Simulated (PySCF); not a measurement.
Lowest empty level (eV) of eight silicon and germanium compounds: PBE beside CAM-B3LYP, computed with PySCF for isolated molecules in the bases named; differences from unrounded values. The eight are the first of their class met in an unordered collection, after screening for sound electronic states; none was chosen by its value. Each molecule has one DFT geometry for both levels.

```json
[
 {"molecule": "silicon monoxide (OSi), SMILES O=[Si] (connectivity only; charge and spin as stated), neutral, multiplicity 1", "basis": "def2-TZVPD", "CAM-B3LYP": "-0.98", "PBE": "-2.87", "difference": "-1.89"},
 {"molecule": "Si(H)(F)(Cl)(OMe) (CH4ClFOSi), SMILES CO[SiH](F)Cl", "basis": "def2-TZVP", "CAM-B3LYP": "1.64", "PBE": "-0.20", "difference": "-1.84"},
 {"molecule": "C₂H₇NOSi₂, SMILES O[SiH2]C1=NC[SiH2]1", "basis": "def2-TZVP", "CAM-B3LYP": "-0.15", "PBE": "-2.45", "difference": "-2.30"},
 {"molecule": "CH7ClOSi2, SMILES Cl[SiH2]OC[SiH3]", "basis": "def2-TZVP", "CAM-B3LYP": "1.17", "PBE": "-0.73", "difference": "-1.91"},
 {"molecule": "F2H4O3Si2, SMILES O[Si](O)(O)[SiH](F)F", "basis": "def2-TZVP", "CAM-B3LYP": "0.52", "PBE": "-1.37", "difference": "-1.89"},
 {"molecule": "CH₈N₂OSi, SMILES O[Si@H](N)NC", "basis": "def2-TZVP", "CAM-B3LYP": "1.85", "PBE": "0.22", "difference": "-1.62"},
 {"molecule": "CH4F2OSi, SMILES [Si](F)(C)(F)O", "basis": "def2-TZVP", "CAM-B3LYP": "1.37", "PBE": "-0.28", "difference": "-1.65"},
 {"molecule": "C3H6N2Si, SMILES CC1=NC=N[SiH2]1", "basis": "def2-TZVP", "CAM-B3LYP": "-0.93", "PBE": "-3.09", "difference": "-2.17"}
]
```

PBE lies below CAM-B3LYP in 8 and above it in 0 of the eight; the mean signed difference is -1.91 and the largest -2.30 eV.
